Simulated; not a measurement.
A set of 12 reactions (group exchange), with CCSD(T)/CBS values in kJ/mol:

| reaction | ΔE |
| --- | --- |
| `OC([SiH3])S` + `C[O][Sn][OH]` → `[OH][Sn][O][SiH3]` + `CC(O)S` | -200.4 |
| `CBCN` + `CO[SiH2]F` → `CBO[SiH2]F` + `CCN` | -199.8 |
| `[CH3][Zn][CH2][CH2][GeH3]` + `C#C` → `C#[C][GeH3]` + `C[CH2][Zn][CH3]` | -28.8 |
| `[F][Ti]([SH])([SH])[SH]` + `OCC#CF` → `[F][Ti]([F])([SH])[SH]` + `OCC#CS` | -166.3 |
| `CCCCF` + `CCO` → `CCCC(C)O` + `CF` | 0.4 |
| `S[SiH2]BCCl` + `[F][GeH3]` → `[F][GeH2][SiH2]S` + `BCCl` | -6.3 |
| `N[SiH2]N[SiH](N)F` + `C=C(C)O` → `N[Si@H](O)N[Si@@H](N)F` + `C=CC` | -171.9 |
| `[SeH]C1CO1` + `CSC` → `CSC[SeH]` + `C1CO1` | -3.7 |
| `C=COCc1ccccc1` + CH₃SH → `SCc1ccccc1` + `C=COC` | -9.5 |
| `C[SiH2][SiH2]C=N` + `BC#C` → `C#CB[SiH2]C` + `N=C[SiH3]` | 21.5 |
| `[CH3][In]([F])[GeH3]` + `FCc1ccccc1` → `[CH3][In]([F])[c]1ccccc1` + `F[CH2][GeH3]` | 67.9 |
| `C[O][Sn]([F])([F])[F]` + `C#C` → `C#[C][Sn]([F])([F])[F]` + CH₃OH | 1.2 |

Gas-phase electronic energies from the program, PBE0-D4/def2-TZVP geometries. CBS: MP2 limit from def2 TZ/QZ plus the TZ coupled-cluster correction, frozen cores. This one scheme is used for every species. Functionals use def2-TZVPP. B3LYP here is the variant with VWN-RPA as its local correlation; programs differ in this. Elements past krypton have def2 core potentials. For Ge, In, Se, Sn, Ti outer-core shells are correlated without core-valence functions, which leaves a few kJ/mol of doubt a bond. Scalar relativity is left out up to krypton. One conformer a species, not always the lowest. Close contacts that the SMILES don't draw, and that count in the energies: Cl···B 2.14 Å in `S[SiH2]BCCl`.

**Question.** Give the mean, mean absolute and largest difference (level minus CCSD(T)/CBS, kJ/mol) for: PBE-D4, PBE0-D4, B3LYP-D4, ωB97X-V, B2PLYP, B3LYP, HF/def2-TZVPP, MP2/def2-TZVPP, CCSD/def2-TZVPP, CCSD(T)/def2-TZVPP, HF/def2-QZVPP, SCS-MP2/def2-QZVPP, HF/CBS(def2), CCSD/CBS(def2). (Best estimate.)

**Answer.** Computed: 
```tsv
level	mean	mean absolute	largest
PBE-D4	6.6	7.2	25.0
PBE0-D4	4.2	5.7	14.4
B3LYP-D4	2.3	4.9	10.0
ωB97X-V	2.0	5.3	12.1
B2PLYP	0.3	3.8	-9.8
B3LYP	1.5	8.3	-14.8
HF/def2-TZVPP	-4.4	11.4	-31.3
MP2/def2-TZVPP	-2.1	4.0	-7.3
CCSD/def2-TZVPP	-1.7	3.2	-8.8
CCSD(T)/def2-TZVPP	-0.5	2.0	-5.8
HF/def2-QZVPP	-4.7	11.4	-31.6
SCS-MP2/def2-QZVPP	-2.3	2.5	-6.8
HF/CBS(def2)	-4.7	11.5	-31.6
CCSD/CBS(def2)	-1.2	2.5	-7.8
```

The largest T1 diagnostic in the set is 0.028, for `[F][Ti]([SH])([SH])[SH]` (customary mark 0.02).

CCSD(T)/CBS is a level of theory with its own doubt, and the functionals carry their triple-zeta basis error, so these figures describe this set and don't rank the functionals.

Wall times of runs on species here (4 to 20 atoms): PBE-D4/def2-TZVPP single point (47 runs), 0.4 to 12 s each on 2 to 6 threads, plus one NVIDIA H100 GPU for 7 of the runs; wB97X-V/def2-TZVPP single point (47 runs), 0.85 to 26 s each on 2 to 6 threads, plus one NVIDIA H100 GPU for 7 of the runs; CCSD(T)/def2-QZVPP single point (5 runs), 10 to 87 s each on 2 to 4 threads, plus one NVIDIA H100 GPU for one of the runs; PBE0-D4/def2-TZVP vibrational analysis (34 runs), 6 s to 10 min each on 2 to 4 threads, plus one NVIDIA H100 GPU for 3 of the runs. They ran on various AMD EPYC, Arm Neoverse and Intel Xeon processors (where recorded). Some hosts and some GPUs were shared, and the program was a development build.
